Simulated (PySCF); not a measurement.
B(Cl)(Me)(NMe2) (C3H9BClN), SMILES CB(Cl)N(C)C.

Coordinates come from a B3LYP-D3(BJ)/def2-SVP optimisation. One conformer was computed; it need not be the lowest.

Two levels are set side by side: PBE/def2-TZVP (PySCF) and r2SCAN/def2-TZVP (PySCF). Same geometry, gas phase. Differences are taken from unrounded values.

```json
[
 {"quantity": "orbital gap (eV)", "r2SCAN": "6.09", "PBE": "5.54", "PBE minus r2SCAN": "-0.56"},
 {"quantity": "highest occupied level (eV)", "r2SCAN": "-6.20", "PBE": "-5.97", "PBE minus r2SCAN": "0.22"},
 {"quantity": "lowest empty level (eV)", "r2SCAN": "-0.10", "PBE": "-0.44", "PBE minus r2SCAN": "-0.33"},
 {"quantity": "dipole moment (D)", "r2SCAN": "2.71", "PBE": "2.68", "PBE minus r2SCAN": "-0.04"},
 {"quantity": "mean polarisability (bohr³)", "r2SCAN": "73.0", "PBE": "74.9", "PBE minus r2SCAN": "1.9"}
]
```

Rough cost on one machine, each run with all the roots and properties that it gave: r2SCAN against PBE about 4 times.
